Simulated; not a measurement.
Nudged elastic band run: ClGaH2O

The input (input.yaml):

```yaml
crystal:
  periodic: [false, false, false]
  atoms:
    - { symbol: Ga, position_ang: [0.276406, -0.115108, 0.363722] }
    - { symbol: H, position_ang: [0.126534, -0.03538, 1.917821] }
    - { symbol: O, position_ang: [1.796135, -0.40941, -0.546502] }
    - { symbol: H, position_ang: [2.562978, -0.521766, 0.046024] }
    - { symbol: Cl, position_ang: [-1.407554, 0.129765, -0.957564] }
basis:
  gaussian: { orbitals: def2-SVP }
hamiltonian:
  xc: pbe
  dispersion: d4
neb:
  order_check: false
  images: 5
  f_tol: 0.03
  max_iterations: 60
  final_atoms:
    - { symbol: Ga, position_ang: [-0.30568812, 1.21255039, 0.27647905] }
    - { symbol: H, position_ang: [1.5740598, -0.72302747, 1.38330999] }
    - { symbol: O, position_ang: [1.59450787, -0.18671904, 0.56638317] }
    - { symbol: H, position_ang: [1.18174993, -0.76912121, -0.12383269] }
    - { symbol: Cl, position_ang: [-0.69013048, -0.48558167, -1.27883852] }
  initial_path:
    images:
      - { positions_ang: [[0.276406, -0.115108, 0.363722], [0.126534, -0.03538, 1.917821], [1.796135, -0.40941, -0.546502], [2.562978, -0.521766, 0.046024], [-1.407554, 0.129765, -0.957564]] }
      - { positions_ang: [[0.18252247, -0.08023419, 0.24580121], [0.43026381, -0.07844797, 1.75578267], [1.84533444, -0.26185796, -0.22790699], [2.4739651, -0.63788879, 0.07288702], [-1.57758682, 0.10652991, -1.02306291]] }
      - { positions_ang: [[0.08863895, -0.04536038, 0.12788041], [0.73399361, -0.12151594, 1.59374434], [1.89453388, -0.11430593, 0.09068802], [2.38495219, -0.75401157, 0.09975005], [-1.74761963, 0.08329482, -1.08856183]] }
      - { positions_ang: [[-0.00524458, -0.01048657, 0.00995962], [1.03772342, -0.16458391, 1.43170601], [1.94373332, 0.03324611, 0.40928304], [2.29593929, -0.87013436, 0.12661307], [-1.91765245, 0.06005973, -1.15406074]] }
      - { positions_ang: [[-0.10539243, 0.39719241, 0.09879943], [1.21650221, -0.35073176, 1.415574], [1.82732484, -0.04007561, 0.46164975], [1.92454284, -0.83646331, 0.04313115], [-1.50847846, -0.12182074, -1.19565334]] }
      - { positions_ang: [[-0.20554027, 0.8048714, 0.18763924], [1.395281, -0.53687961, 1.39944199], [1.71091635, -0.11339732, 0.51401646], [1.55314639, -0.80279226, -0.04035077], [-1.09930447, -0.3037012, -1.23724593]] }
      - { positions_ang: [[-0.30568812, 1.21255039, 0.27647905], [1.5740598, -0.72302747, 1.38330999], [1.59450787, -0.18671904, 0.56638317], [1.18174993, -0.76912121, -0.12383269], [-0.69013048, -0.48558167, -1.27883852]] }
```

Command:

```bash
$ dft run input.yaml --threads 1 --pin off --max-ram 2048MiB --backend cpu --events-out ev --progress --plain --runs-dir out
```

Output, in part (warnings, iteration lines, the closing report on the highest movable image, with atoms numbered from 0):

```
NEB end point (image 0): max|allowed force component| = 1.711e-2 eV/Å (the criterion of neb.relax_end_points is 1.000e-2)
NEB end point (image 6): max|allowed force component| = 2.558e-2 eV/Å (the criterion of neb.relax_end_points is 1.000e-2)
NEB iter   1: max|band force component| = 1.287e1 eV/Å  barrier→ = 2.8571 eV  barrier← = 2.9508 eV  Δτ_max = 0.1994 Å  (184 SCF iters)
NEB iter   2: max|band force component| = 2.188e0 eV/Å  barrier→ = 2.0751 eV  barrier← = 2.1688 eV  Δτ_max = 0.1948 Å  (157 SCF iters)
NEB iter   3: max|band force component| = 1.185e0 eV/Å  barrier→ = 1.7343 eV  barrier← = 1.8280 eV  Δτ_max = 0.2000 Å  (149 SCF iters)
NEB iter   4: max|band force component| = 7.523e-1 eV/Å  barrier→ = 1.5864 eV  barrier← = 1.6801 eV  Δτ_max = 0.0981 Å  (147 SCF iters)
NEB iter   5: max|band force component| = 1.768e0 eV/Å  barrier→ = 1.5652 eV  barrier← = 1.6589 eV  CI = image 3  Δτ_max = 0.1998 Å  (132 SCF iters)
NEB iter   6: max|band force component| = 1.813e0 eV/Å  barrier→ = 2.0101 eV  barrier← = 2.1039 eV  CI = image 3  Δτ_max = 0.1256 Å  (143 SCF iters)
NEB iter   7: max|band force component| = 1.328e0 eV/Å  barrier→ = 1.9831 eV  barrier← = 2.0768 eV  CI = image 3  Δτ_max = 0.0949 Å  (133 SCF iters)
NEB iter   8: max|band force component| = 2.604e-1 eV/Å  barrier→ = 1.9674 eV  barrier← = 2.0611 eV  CI = image 3  Δτ_max = 0.0294 Å  (129 SCF iters)
NEB iter   9: max|band force component| = 1.324e-1 eV/Å  barrier→ = 1.9623 eV  barrier← = 2.0560 eV  CI = image 3  Δτ_max = 0.1020 Å  (127 SCF iters)
NEB iter  10: max|band force component| = 5.891e-2 eV/Å  barrier→ = 1.9613 eV  barrier← = 2.0550 eV  CI = image 3  Δτ_max = 0.0174 Å  (131 SCF iters)
NEB iter  11: max|band force component| = 5.549e-2 eV/Å  barrier→ = 1.9609 eV  barrier← = 2.0547 eV  CI = image 3  Δτ_max = 0.0107 Å  (128 SCF iters)
NEB iter  12: max|band force component| = 2.122e-2 eV/Å  barrier→ = 1.9605 eV  barrier← = 2.0542 eV  CI = image 3  Δτ_max = 0.0000 Å  (263 SCF iters)
Total energy: -66952.88645852 eV, -2460.4731950543 hartree
Atom 0 at    -0.180742     0.197948     0.480861 Å, force     0.006379    -0.008006    -0.001113 eV/Å
Atom 1 at     1.021312    -0.102735     1.572270 Å, force    -0.002764    -0.001292    -0.005818 eV/Å
Atom 2 at     1.731674    -0.120235     0.238370 Å, force     0.006593     0.021024     0.008267 eV/Å
Atom 3 at     2.239340    -0.842331    -0.197527 Å, force    -0.013542    -0.011293    -0.003189 eV/Å
Atom 4 at    -1.457085    -0.084545    -1.270472 Å, force     0.003334    -0.000434     0.001853 eV/Å
Dipole moment:     0.227677    -0.202745     0.161744 e Å
```

It converged. Neighbouring images differ by up to 1.7 eV, so the band resolves the path poorly. A vibrational analysis at the climbing image gives one clearly imaginary mode, 1178i cm⁻¹: a first-order saddle point. The orbitals stay closed-shell, which can raise the energy where a bond breaks towards radicals; this wasn't checked here.

Final band (atoms are numbered from 1 in the order of the input):

```
image  path coordinate (Å)  energy (eV)  Ga1–H2 (Å)  Ga1–O3 (Å)  H2–O3 (Å)
    0                 0.00         0.00        1.56        1.80       3.00
    1                 0.75         0.17        1.56        1.79       2.94
    2                 1.50         0.74        1.54        1.80       2.20
    3                 2.25         1.96        1.65        1.95       1.51
    4                 3.02         0.28        2.28        2.35       0.99
    5                 3.80         0.02        2.82        2.41       0.98
    6                 4.57        -0.09        2.92        2.38       0.98
```

Run time: 110 s on 1 thread of Arm Neoverse V1, with other jobs on the host, peak memory 0.13 GiB.
